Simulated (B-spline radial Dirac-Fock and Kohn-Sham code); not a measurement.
X-ray scattering factor of Cm⁹⁴⁺

System: Cm⁹⁴⁺, configuration 1s2.

Level of theory: Dirac-Fock orbitals of the configuration average with a finite nucleus; a B-spline atomic structure program. f₀ is the Fourier transform of the spherical electron density, S the Waller-Hartree incoherent function, and s = sin θ/λ.

| s (Å⁻¹) | f₀ | S |
| --- | --- | --- |
| 0 | 2.000 | 0.000 |
| 0.04 | 2.000 | 0.000 |
| 0.05 | 2.000 | 0.000 |
| 0.07 | 2.000 | 0.000 |
| 0.09 | 2.000 | 0.000 |
| 0.11 | 2.000 | 0.000 |
| 0.14 | 2.000 | 0.000 |
| 0.18 | 2.000 | 0.000 |
| 0.22 | 2.000 | 0.000 |
| 0.28 | 2.000 | 0.001 |
| 0.36 | 2.000 | 0.001 |
| 0.45 | 1.999 | 0.001 |
| 0.57 | 1.999 | 0.002 |
| 0.72 | 1.998 | 0.003 |
| 0.9 | 1.997 | 0.005 |
| 1.14 | 1.996 | 0.009 |
| 1.44 | 1.993 | 0.014 |
| 1.82 | 1.989 | 0.022 |
| 2.3 | 1.982 | 0.035 |
| 2.91 | 1.972 | 0.056 |
| 3.68 | 1.955 | 0.089 |
| 4.64 | 1.930 | 0.138 |
| 5.87 | 1.889 | 0.215 |

f₀ starts at the number of electrons, 2. The sum of ⟨r²⟩ over the electrons is 0.0004582 bohr².

Values without a named source are computed, but for edge energies of neutral atoms, which are taken from tables.
